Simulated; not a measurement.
C9H18CuN3⁻, that is Cu(amdMe)(CNtBu) with one electron more. The state is a doublet with charge -1. Geometry PBE-D4/def2-SVP, that of the neutral singlet.

| atom | x (Å) | y (Å) | z (Å) |
| --- | --- | --- | --- |
| Cu1 | -0.0622 | 0.6837 | -0.5327 |
| N2 | -1.1838 | 1.6679 | -1.9315 |
| C3 | -2.4178 | 1.7067 | -2.6633 |
| C4 | -0.2160 | 2.5795 | -2.0806 |
| C5 | -0.3121 | 3.7545 | -3.0273 |
| N6 | 0.8380 | 2.3580 | -1.2866 |
| C7 | 1.9884 | 3.2153 | -1.2559 |
| H8 | -3.0064 | 2.6467 | -2.5116 |
| H9 | -3.0699 | 0.8719 | -2.3355 |
| H10 | -2.2936 | 1.5908 | -3.7709 |
| H11 | -0.7420 | 4.6361 | -2.5050 |
| H12 | -0.9668 | 3.5308 | -3.8911 |
| H13 | 0.6846 | 4.0523 | -3.4064 |
| H14 | 2.7079 | 2.8445 | -0.4981 |
| H15 | 1.7572 | 4.2757 | -0.9816 |
| H16 | 2.5489 | 3.2591 | -2.2254 |
| C17 | 0.0563 | -0.7097 | 0.5848 |
| N18 | 0.1367 | -1.6378 | 1.3238 |
| C19 | 0.2366 | -2.7617 | 2.2079 |
| C20 | 1.7190 | -3.1772 | 2.3009 |
| C21 | -0.2946 | -2.3324 | 3.5905 |
| C22 | -0.6150 | -3.9116 | 1.6322 |
| H23 | 2.3350 | -2.3454 | 2.6947 |
| H24 | 1.8239 | -4.0465 | 2.9796 |
| H25 | 2.1095 | -3.4600 | 1.3038 |
| H26 | -0.2293 | -3.1834 | 4.2967 |
| H27 | -1.3523 | -2.0114 | 3.5218 |
| H28 | 0.3013 | -1.4913 | 3.9956 |
| H29 | -0.2514 | -4.2029 | 0.6275 |
| H30 | -1.6763 | -3.6075 | 1.5454 |
| H31 | -0.5540 | -4.7947 | 2.2984 |

B3LYP takes the VWN-RPA correlation. Single mean-field runs in def2-TZVP are fitted with def2-universal-jkfit. At PBE-D4/def2-TZVP, B3LYP-D4/def2-TZVP, PBE0-D4/def2-TZVP the highest occupied level of the charge -1 doublet lies above zero (up to 2.80 eV). By energy differences it is unbound by 0.93 eV (vertical, against the charge 0 singlet, at PBE-D4/def2-TZVP) and held by the finite basis. At PBE-D4/def2-TZVP the gap within one spin of the charge -1 doublet nearly closes, so an electron or hole may be smeared out by delocalisation error.

Estimate the α-spin orbital energies around the gap (eV) with PBE-D4/def2-TZVP, B3LYP-D4/def2-TZVP, PBE0-D4/def2-TZVP.


| orbital | PBE-D4/def2-TZVP | B3LYP-D4/def2-TZVP | PBE0-D4/def2-TZVP |
| --- | --- | --- | --- |
| HOMO−5 | -1.29 | -2.53 | -2.33 |
| HOMO−4 | -1.05 | -2.26 | -2.03 |
| HOMO−3 | -0.82 | -1.95 | -1.66 |
| HOMO−2 | -0.39 | -1.33 | -1.10 |
| HOMO−1 | -0.12 | -1.04 | -0.94 |
| HOMO | 2.80 | 2.60 | 2.72 |
| LUMO | 2.84 | 3.35 | 3.67 |
| LUMO+1 | 3.17 | 3.58 | 4.03 |
| LUMO+2 | 3.36 | 4.29 | 4.70 |
| LUMO+3 | 3.67 | 4.30 | 4.83 |
| LUMO+4 | 3.93 | 4.46 | 4.88 |
| LUMO+5 | 4.10 | 4.55 | 5.03 |
| β HOMO | -0.10 | -1.05 | -0.97 |
| β LUMO | 2.94 | 3.35 | 3.70 |

Wall-clock times with 31 atoms in the input: PBE-D4/def2-TZVP single point, 4.5 s; B3LYP-D4/def2-TZVP single point, 7 s; PBE0-D4/def2-TZVP single point, 8 s. They ran on one NVIDIA H100 GPU, with 2 threads of AMD EPYC 7R13. Launch command: `dft run in.yaml --threads 2 --pin off --events-out ev --progress --plain --max-ram 32768MiB --backend cuda --devices 0, --max-vram 18GiB`. Each time covers all that its run computed. The hosts and some GPUs were shared with other jobs. The program was a development build.
